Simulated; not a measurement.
Molecule: KCl, charge 0, multiplicity 1. 
Structure (B3LYP-D3(BJ)/def2-TZVP minimum search):
```xyz
2

K      0.0000     0.0000    -1.2757
Cl     0.0000     0.0000     1.4258
```
Charge 0, spin multiplicity 1.

Basis-set convergence of Hartree-Fock and CCSD correlation energies (hartree) with the program. Correlated levels leave the core frozen unless marked. No spin-orbit coupling. Frozen are the shells of the preceding noble gas and the d and f shells that filled before the atom's block. The outer core of K, Ca and their heavier congeners is not correlated, a term that matters for these elements. Non-relativistic.

```json
[
 {"basis": "def2-SVPD", "functions": "54", "E(HF)": "-1058.52720", "E(corr, CCSD)": "-0.16689"},
 {"basis": "def2-TZVPPD", "functions": "87", "E(HF)": "-1058.74858", "E(corr, CCSD)": "-0.21879"},
 {"basis": "def2-QZVPPD", "functions": "149", "E(HF)": "-1058.77313", "E(corr, CCSD)": "-0.23857"}
]
```

Extrapolating the two largest sets (X = 3 and 4) as X^-3: E(corr) = (64·(-0.23857) - 27·(-0.21879))/37 = -0.2530 Eh, an estimate of the basis-set limit. The largest set recovers 94.3 % of it, the smallest 66.0 %.
